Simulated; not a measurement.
The numbers below are computed, except where a source is named.
Species: Cn. Configuration: [Rn] 5f14 6d9 7s2 6f1 (a chosen configuration; the ground configuration is not known).

Code: a radial shooting solver on a logarithmic mesh with Libxc functionals. Model: Dirac Kohn-Sham, PBE, spin-unpolarised, spherical densities, finite nucleus; open shells fill j = l - 1/2 first; Fermi nuclear charge, rms radius 6.07 fm (estimated from 0.836 A^(1/3) + 0.57 fm).

Energy parts (eV):
total: -1288611.33
kinetic: 1838854.24
electron-nucleus: -3567343.06
Hartree: 459004.52
exchange-correlation: -19127.04

Orbitals (lengths in bohr, moments of r in powers of bohr; <r^-3> diverges for s and p1/2; r(90%) holds 90 % of the orbital's charge):
| orbital | occ. | eigenvalue (eV) | <r> | r(90%) | <1/r> | <r^-3> | small-component weight |
|---|---|---|---|---|---|---|---|
| 1s1/2 | 2 | -191344.2 | 0.009826 | 0.0187 | 185.8 | - | 2.06e-01 |
| 2s1/2 | 2 | -38872.12 | 0.04028 | 0.0652 | 49.81 | - | 5.08e-02 |
| 2p1/2 | 2 | -37911.71 | 0.03121 | 0.0548 | 50.57 | - | 5.16e-02 |
| 2p3/2 | 4 | -27071.13 | 0.04461 | 0.0728 | 28.75 | 74110 | 3.89e-02 |
| 3s1/2 | 2 | -10411.11 | 0.1068 | 0.159 | 17.44 | - | 1.79e-02 |
| 3p1/2 | 2 | -9930.692 | 0.09862 | 0.151 | 17.52 | - | 1.80e-02 |
| 3p3/2 | 4 | -7311.440 | 0.1225 | 0.184 | 11.72 | 20150 | 1.42e-02 |
| 3d3/2 | 4 | -6547.452 | 0.1044 | 0.163 | 11.62 | 3651 | 1.41e-02 |
| 3d5/2 | 6 | -6099.786 | 0.1109 | 0.171 | 10.76 | 2428 | 1.33e-02 |
| 4s1/2 | 2 | -2972.211 | 0.2292 | 0.329 | 7.409 | - | 6.96e-03 |
| 4p1/2 | 2 | -2735.155 | 0.2246 | 0.326 | 7.347 | - | 6.89e-03 |
| 4p3/2 | 4 | -1989.627 | 0.2681 | 0.387 | 5.376 | 5906 | 5.44e-03 |
| 4d3/2 | 4 | -1618.388 | 0.2595 | 0.383 | 5.208 | 1047 | 5.21e-03 |
| 4d5/2 | 6 | -1497.942 | 0.2710 | 0.399 | 4.900 | 670.9 | 4.91e-03 |
| 4f5/2 | 6 | -1010.754 | 0.2503 | 0.381 | 4.686 | 182.5 | 4.55e-03 |
| 4f7/2 | 8 | -975.3465 | 0.2557 | 0.388 | 4.572 | 165.3 | 4.43e-03 |
| 5s1/2 | 2 | -771.9707 | 0.4539 | 0.639 | 3.418 | - | 2.63e-03 |
| 5p1/2 | 2 | -665.7482 | 0.4610 | 0.654 | 3.320 | - | 2.53e-03 |
| 5p3/2 | 4 | -452.7982 | 0.5467 | 0.774 | 2.556 | 1679 | 1.93e-03 |
| 5d3/2 | 4 | -297.4508 | 0.5783 | 0.833 | 2.353 | 268.7 | 1.69e-03 |
| 5d5/2 | 6 | -267.3005 | 0.6040 | 0.870 | 2.226 | 168.4 | 1.57e-03 |
| 6s1/2 | 2 | -143.8042 | 0.9303 | 1.31 | 1.515 | - | 7.77e-04 |
| 6p1/2 | 2 | -105.6382 | 0.9931 | 1.41 | 1.403 | - | 6.82e-04 |
| 5f5/2 | 6 | -84.5188 | 0.7028 | 1.06 | 1.851 | 33.73 | 1.14e-03 |
| 5f7/2 | 8 | -78.2020 | 0.7198 | 1.09 | 1.803 | 29.96 | 1.09e-03 |
| 6p3/2 | 4 | -61.6734 | 1.228 | 1.75 | 1.071 | 321.8 | 4.52e-04 |
| 6d3/2 | 4 | -18.8040 | 1.612 | 2.42 | 0.8054 | 31.78 | 2.59e-04 |
| 7s1/2 | 2 | -16.6899 | 2.320 | 3.36 | 0.5545 | - | 1.23e-04 |
| 6d5/2 | 5 | -15.4085 | 1.737 | 2.62 | 0.7436 | 18.30 | 2.22e-04 |
| 6f5/2 | 1 | -0.4342 | 17.33 | 23.9 | 0.06356 | 0.0004799 | 8.73e-07 |
| 6f7/2 | 0 | -0.4342 | 17.33 | 23.9 | 0.06355 | 0.0004743 | 8.73e-07 |

The highest occupied level is 6f5/2 at -0.434 eV. The electron density at the nucleus is 3.499e+07 e/bohr^3.

The calculation behind this took 0.28 s of wall time on one thread (processor not recorded).
